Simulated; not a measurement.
Results of a calculation; reference values are marked as such.
Ionisation ladder of berkelium, from Bk LXVII to Bk LXXXVIII. Each ion is in the ground configuration listed by NIST, and IE = E(next ion) - E(this ion). Level of theory: scalar-relativistic Kohn-Sham, PBE, spin-unpolarised, spherical densities, point nucleus (a radial shooting solver on a logarithmic mesh with Libxc functionals).

species          configuration  IE, Delta-SCF (eV)  -e(HOMO) (eV)  HOMO  <r> HOMO (bohr)  IE, NIST (eV)    kind  error (eV)
Bk LXVII     [Ar] 3d10 4s2 4p1              4725.2         4687.2    4p            0.277           5040  theory      -314.8
Bk LXVIII        [Ar] 3d10 4s2              5305.8         5265.4    4s            0.263           5270  theory       +35.8
Bk LXIX          [Ar] 3d10 4s1              5393.5         5352.6    4s            0.262           5360  theory       +33.5
Bk LXX               [Ar] 3d10              8603.0         8516.6    3d            0.125           8500  theory      +103.0
Bk LXXI               [Ar] 3d9              8788.7         8701.5    3d            0.124           8670  theory      +118.7
Bk LXXII              [Ar] 3d8              8975.9         8888.0    3d            0.124           8850  theory      +125.9
Bk LXXIII             [Ar] 3d7              9164.5         9075.9    3d            0.123           9050  theory      +114.5
Bk LXXIV              [Ar] 3d6              9354.5         9265.2    3d            0.122           9240  theory      +114.5
Bk LXXV               [Ar] 3d5              9545.9         9455.9    3d            0.122           9420  theory      +125.9
Bk LXXVI              [Ar] 3d4              9738.7         9648.0    3d            0.121           9880  theory      -141.3
Bk LXXVII             [Ar] 3d3              9932.8         9841.4    3d            0.120          10070  theory      -137.2
Bk LXXVIII            [Ar] 3d2             10128.2        10036.1    3d            0.120          10280  theory      -151.8
Bk LXXIX              [Ar] 3d1             10324.8        10232.1    3d            0.119          10480  theory      -155.2
Bk LXXX                   [Ar]             11377.5        11297.9    3p            0.132          11020  theory      +357.5
Bk LXXXI          [Ne] 3s2 3p5             11554.9        11474.7    3p            0.132          11190  theory      +364.9
Bk LXXXII         [Ne] 3s2 3p4             11732.7        11651.9    3p            0.131          11380  theory      +352.7
Bk LXXXIII        [Ne] 3s2 3p3             11910.7        11829.4    3p            0.131          11550  theory      +360.7
Bk LXXXIV         [Ne] 3s2 3p2             12088.5        12006.8    3p            0.130          13090  theory     -1001.5
Bk LXXXV          [Ne] 3s2 3p1             12265.8        12183.9    3p            0.130          13300  theory     -1034.2
Bk LXXXVI             [Ne] 3s2             13794.7        13711.3    3s            0.127          13720  theory       +74.7
Bk LXXXVII            [Ne] 3s1             13974.0        13889.3    3s            0.127          13910  theory       +64.0
Bk LXXXVIII               [Ne]               29682          29459    2p           0.0491          28380  theory     +1301.8

Reference values: NIST Atomic Spectra Database (exp. = measured, semi-emp. = semi-empirical, theory = theoretical value adopted there). The ionisation energy per charge of the ion left behind rises most, in proportion, at Bk LXXXVIII ([Ne]), from 160.62 to 337.29 eV. Spin polarisation and multiplet splitting are left out, so open shells lie too high by an amount that depends on their filling. Spin-orbit splitting is averaged out at the scalar-relativistic level.

Beside tabulated values, note that spin-unpolarised runs miss the spin-polarisation part of the exchange energy of open shells, and scalar-relativistic runs lack spin-orbit coupling.

Timing: 23 timed runs behind this took 0.04 to 0.11 s of wall time each (median 0.07 s), on one thread (processor not recorded).
